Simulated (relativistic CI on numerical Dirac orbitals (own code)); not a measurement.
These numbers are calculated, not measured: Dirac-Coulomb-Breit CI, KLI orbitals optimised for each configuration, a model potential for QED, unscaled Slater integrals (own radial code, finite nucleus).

The strongest absorption lines from the ground level of an ion, among the configurations computed and to levels below about 320 eV (vacuum wavelength in Å, gf): 41.641 (15), 41.764 (0.62), 41.764 (19), 41.804 (8.9), 43.910 (0.33), 52.016 (1.9), 52.667 (0.73), 52.686 (1.5).

Task: Which ion is it?
A. Bh34+
B. Mc42+
C. Mc40+
D. Rg38+

Result: B. Mc42+ has 73 electrons and the ground level 5s2 5p6 5d5 2D_5/2; the strongest line goes to 5s2 5p6 5d4 5f 2F°_7/2. The pattern of lines fixes the number of electrons, and along that sequence the line energies rise steadily with the charge (about as its square where n changes within one kind of shell, about linearly where n is kept but much faster in heavy ions where fine structure, which grows about as Z⁴, sets the gap, and irregularly where shells cross), which fixes Z. Configurations outside the model, such as inner-shell arrays, can give stronger lines. At this charge energies of transitions that change n are usually good to better than 1 %, and those within a shell (Δn = 0) to a few per cent.

LS names give the leading component of a level, which can be under half, so a name can repeat, a term be missing and a line seem to break the LS rules.

Timing: the run behind this took 1 s on one thread of Intel Xeon 6975P-C (Granite Rapids). The host was shared with other jobs, which can slow a run.
